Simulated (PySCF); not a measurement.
C5H4F2O, SMILES C1C(OC1(F)F)=C=C. Heavy atoms are numbered as in [CH2:1]=[C:2]=[C:3]1[CH2:4][C:5]([F:6])([F:7])[O:8]1. Hydrogens are named by the atom that carries them.

Coordinates come from a B3LYP-D3(BJ)/def2-SVP optimisation. The structure was generated by enumeration, and PubChem lists no compound with its InChIKey, so it may never have been made.

Level of theory: PySCF with ωB97X/def2-TZVP.

Atomic charges (e), one atom of each kind:

```csv
atom,Löwdin,meta-Löwdin,Mulliken
C1 (CH2),[?],-0.24,-0.13
C2,-0.09,-0.06,-0.08
C3,-0.23,0.17,0.00
C4 (CH2),[?],-0.26,-0.22
C5,[?],0.73,0.44
F6,0.19,-0.28,-0.17
O8,[?],-0.36,-0.26
H on C1,0.14,0.14,0.15
H on C4,0.15,0.15,0.15
```

Task: Fill in the missing entries. (Estimate from the structure and the level; the computed values follow.)

Result: 
- C1 (CH2), Löwdin: -0.17
- C4 (CH2), Löwdin: -0.15
- C5, Löwdin: -0.61
- O8, Löwdin: 0.27

Task: Give the Mayer and Wiberg (Löwdin basis) orders of the bonds. (An estimate is asked for; the answer gives what the named calculation found.)

Result: 
| bond | Mayer | Wiberg |
|---|---|---|
| C1–C2 | 1.88 | 2.17 |
| C2–C3 | 1.79 | 1.97 |
| C3–C4 | 1.02 | 1.12 |
| C4–C5 | 1.01 | 1.11 |
| C5–F6 | 1.15 | 1.76 |
| C5–F7 | 1.15 | 1.76 |
| C3–O8 | 1.04 | 1.37 |
| C5–O8 | 1.11 | 1.45 |
